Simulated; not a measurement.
`CO[SiH2]OC` + H₂ → `CO[SiH3]` + CH₃OH  (hydrogenolysis of the Si–O bond)

Program: an electronic-structure code. Geometries: PBE0-D4/def2-TZVP. ΔE: electronic, gas phase. CCSD(T)/CBS is the MP2 limit (def2-TZVPP, def2-QZVPP) plus CCSD(T) − MP2 in def2-TZVPP, frozen cores. This one scheme is used for every species. Functionals use def2-TZVPP. HSE06 is defined as in plane-wave codes. Each species was taken in one conformer, which may not be the lowest.

(1) Is it downhill or uphill in electronic energy at CCSD(T)/CBS, and by how much? (An estimate is asked.)

(2) What do these levels give: LDA (SPW92), PBE-D4, BLYP-D4, B97M-V, HSE06-D4, PBE? (An estimate is asked.)

Largest T1 diagnostic among the species: 0.011.

Answers

(1) The calculation gave: Uphill: ΔE = +96.0 kJ/mol.

(2) The calculation gave: LDA (SPW92) 92.9, PBE-D4 89.0, BLYP-D4 97.9, B97M-V 94.1, HSE06-D4 87.8, PBE 82.4 kJ/mol.

The D4 term adds +10.3 kJ/mol with B3LYP and +5.9 kJ/mol with PBE0; it sums over pairs of atoms, weighted by their polarisabilities, and B3LYP, whose exchange is more repulsive, gets the larger term. At CCSD(T), def2-SVP lies −15.5 kJ/mol from the extrapolated value and def2-TZVPP −1.6 kJ/mol. From BLYP to BHLYP (50 % exact exchange), in def2-TZVPP and without D4, ΔE moves by +3.5 kJ/mol.

B3LYP here is the variant with VWN-RPA as its local correlation; programs differ in this.

Wall-clock times of runs on species here (2 to 13 atoms): CCSD(T)/def2-SVP single point (4 runs), 0.1 to 6 s each; PBE0-D4/def2-TZVP vibrational analysis (4 runs), 0.15 s to 3.4 min each. They ran on 2 to 4 threads of Intel Xeon Platinum 8259CL (where recorded). Some hosts were shared, so the times are rough. The program was a development build.
